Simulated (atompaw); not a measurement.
# Building the PAW (atompaw) potential for Nb (PBE, scalar-relativistic).

Nb (Z = 41), PAW, made with atompaw 4.2.0.5 (PBE, scalar-relativistic). Core [Ar] 3d10, reference 4s2 4p6 4d4 5s1 5p0. Waves: 4s (bound): rc 2.15 bohr; 5s (bound): rc 1.95 bohr; 4p (bound): rc 2.05 bohr; 5p (bound, empty): rc 2.30 bohr; 4d (bound): rc 1.75 bohr; 4d channel at 0.55 Ry: rc 2.30 bohr. Local part: vpsmatchnc scheme with l = 3 at 0 Ry, radius 1.65 bohr. Core correction: smooth core density matched at 1.30 bohr. Augmentation charge: sinc compensation charge, radius 1.90 bohr; PAW radius 2.30 bohr; waves and projectors: custom polynom vanderbiltortho.

(1) Does this generation succeed?

Results:

(1) No. atompaw 4.2.0.5 stopped with "atompaw: The overlap operator has at least one negative eigenvalue!": the overlap operator built from these waves and projectors is not positive definite.

The atompaw run behind this lasted 6 s of wall time on one thread (processor not recorded).
